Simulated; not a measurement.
Problem. Charge is removed step by step from the 5f up level of Np2+, starting from [Rn] 5f(up 5, down 0). Code: a radial shooting solver on a logarithmic mesh with Libxc functionals. Model: scalar-relativistic Kohn-Sham, PBE, spin-polarised, spherical densities, point nucleus. At the starting occupation the eigenvalue is -15.250 eV. Estimate the energy to remove one whole electron from this level, the eigenvalue at the end, and how far E(n) bends from a straight line.

Solution. Delta-SCF 21.522 eV; final eigenvalue -28.008 eV; the deviation from the straight line is -1.597 eV at 0.5 electron removed, the largest on the grid computed. Slater's transition state (half an electron removed) gives 21.407 eV. Integrating minus the eigenvalue over the occupation (Janak's theorem) gives 21.481 eV. In this scalar-relativistic scheme the density is built from large components alone, so the theorem holds only approximately. The mean slope of the eigenvalue, de/dn, is 12.8 eV per electron. Ionisation energy of Np2+ in the NIST Atomic Spectra Database: 19.7 eV (semi-empirical).

Beside tabulated values, note that scalar-relativistic runs lack spin-orbit coupling.

Cost: 11 timed runs behind this took 0.47 to 0.49 s of wall time each (median 0.48 s), on one thread (processor not recorded).
